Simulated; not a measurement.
Reactions of CF₂InN (`N#[C][In]([F])[F]`).

Isolated molecules relaxed with PBE0-D4/def2-TZVP; ΔE leaves out vibrations. CCSD(T)/CBS is the MP2 limit (def2-TZVPP, def2-QZVPP) plus CCSD(T) − MP2 in def2-TZVPP, frozen cores. This one scheme is used for every species. Functionals use def2-TZVPP. B3LYP here is the variant with VWN-RPA as its local correlation; programs differ in this. Elements past krypton have def2 core potentials. For Br, Ga, In, Se outer-core shells are correlated without core-valence functions, which leaves a few kJ/mol of doubt a bond. Scalar relativity is left out up to krypton. Each species was taken in one conformer, which may not be the lowest.

```tsv
reaction	ωB97X-V (kJ/mol)	B3LYP-D4 (kJ/mol)
`N#[C][In]([F])[F]` + `[OH][GaH][F]` → `[OH][In]([F])[F]` + `N#[C][GaH][F]`	26	23
`N#[C][In]([F])[F]` + HBr → `[F][In]([F])[Br]` + `C#N`	-100	-105
`N#[C][In]([F])[F]` + `FC([SiH3])Br` → `[F][In]([F])[SiH3]` + `N#CC(F)Br`	-12	-24
`N#[C][In]([F])[F]` + `CCO[SiH2]C` → `CC[O][In]([F])[F]` + `C[SiH2]C#N`	54	49
`N#[C][In]([F])[F]` + `C[SiH](O)Cl` → `C[Si](O)(Cl)C#N` + `[F][InH][F]`	-40	-47
`N#[C][In]([F])[F]` + `[F][Ga]([F])[SH]` → `[F][In]([F])[SH]` + `N#[C][Ga]([F])[F]`	-4	-8
`N#[C][In]([F])[F]` + `CCCCOC` → `C[CH2][In]([F])[F]` + `COCCC#N`	0	-14
`N#[C][In]([F])[F]` + NH₃ → `[NH2][In]([F])[F]` + `C#N`	13	8
`N#[C][In]([F])[F]` + `C[SeH]` → `C[Se]C#N` + `[F][InH][F]`	27	18
`N#[C][In]([F])[F]` + `C1CCCC1` → `[F][InH][F]` + `N#CC1CCCC1`	0	-4
```

**Question.** Give the CCSD(T)/CBS values in the same order. (An estimate is asked.)

**Answer.** The program gave: 25, -103, -9, 47, -38, -6, -2, 8, 31, 6 kJ/mol.

Largest T1 diagnostic: 0.018, for `[OH][In]([F])[F]`.

Wall-clock times of runs on species here (2 to 18 atoms): PBE0-D4/def2-TZVPP single point (28 runs), 0.3 to 15 s each on 2 to 4 threads, plus one NVIDIA H100 GPU for 3 of the runs; PBE0-D4/def2-TZVP vibrational analysis (23 runs), 3.5 s to 4.1 min each on 2 to 4 threads, plus one NVIDIA H100 GPU for 2 of the runs. They ran on various AMD EPYC, Arm Neoverse and Intel Xeon processors (where recorded). Some hosts and some GPUs were shared, so the times are rough. The program was a development build.
